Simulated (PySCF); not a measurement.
Lowest empty level (eV) of eight silicon and germanium compounds: PBE beside HF, computed with PySCF for isolated molecules in the bases named; differences from unrounded values. The eight are the first of their class met in an unordered collection, after screening for sound electronic states; none was chosen by its value. Each molecule has one DFT geometry for both levels.

```tsv
molecule	basis	HF	PBE	difference
Cl2FH3Si2, SMILES F[Si]([SiH3])(Cl)Cl	def2-TZVP	2.72	-1.53	-4.25
C₃H₉NSi₂, SMILES [SiH2]1C(=NC[SiH2]1)C	def2-TZVP	2.82	-1.77	-4.59
ClGeH5SSi, SMILES [SiH2](Cl)[S][GeH3]	def2-TZVP	2.80	-1.46	-4.26
C2H5FOSi2, SMILES O=C1C[SiH2][Si@@H]1F	def2-TZVP	1.53	-3.14	-4.67
C3H5NOSi, SMILES O[Si@H]1C=CN=C1	def2-TZVP	1.49	-3.20	-4.69
CH₆ClFOSi₂, SMILES C[SiH2][Si@](O)(F)Cl	def2-TZVP	2.80	-1.06	-3.86
Si(CCH)2(F)(H) (C4H3FSi), SMILES C#C[SiH](F)C#C	def2-TZVP	2.26	-2.18	-4.45
C₂H₄ClFSi₂, SMILES F[SiH2]C#C[SiH2]Cl	def2-TZVP	1.74	-2.61	-4.35
```

PBE lies below HF in 8 and above it in 0 of the eight; the mean signed difference is -4.39 and the largest -4.69 eV.
